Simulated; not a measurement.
Au(pzH)F (C₃H₄AuFN₂), relaxed as a singlet with RKS PBE-D4/def2-SVP, starting from the GFN2-xTB geometry. Force threshold 0.02 eV/Å.

In the def2 sets Au takes a core potential; there is no spin–orbit coupling.

Start:

```xyz
11

Au    1.583    2.019   -0.245
N     0.331    0.506   -0.037
C    -0.951    0.511    0.294
C    -1.451   -0.793    0.311
C    -0.384   -1.590   -0.033
N     0.664   -0.773   -0.234
H    -1.455    1.432    0.505
H    -2.449   -1.100    0.542
H    -0.306   -2.652   -0.145
H     1.606   -1.018   -0.499
F     2.810    3.458   -0.458
```

Task: Estimate the energy that the relaxation releases and the steps that it takes.

Result: 2.3 kcal/mol, in 6 steps; 15 s on 4 threads of Intel Xeon on a shared host. No frequencies were taken in this run, so the end may be a saddle point.

Task: Does the start keep its bonding and symmetry?

Result: By distances, no bond broke or formed. The bond that changes most is Au1–F11, from 1.90 to 1.93 Å (atoms count from 1). Point group Cs at the start, Cs at the end, both within 0.05 Å.

Task: Predict the relaxed structure.

Result: 
Cartesian coordinates in Å:
```
Au 1.6226 2.0289 -0.2560
N 0.3246 0.5183 -0.0413
C -0.9800 0.5149 0.2993
C -1.4736 -0.8071 0.3181
C -0.3885 -1.6084 -0.0320
N 0.6638 -0.7747 -0.2374
H -1.4863 1.4625 0.5104
H -2.4895 -1.1359 0.5560
H -0.2868 -2.6923 -0.1487
H 1.6238 -0.9968 -0.5067
F 2.8698 3.4906 -0.4618
```
Bond lengths: 2 × C–N 1.35 to 1.36 Å; 2 × C–C 1.39 to 1.41 Å; 1 × Au–N 2.00 Å; 1 × Au–F 1.93 Å; 1 × N–N 1.35 Å; 3 × C–H 1.09 Å; 1 × H–N 1.02 Å.
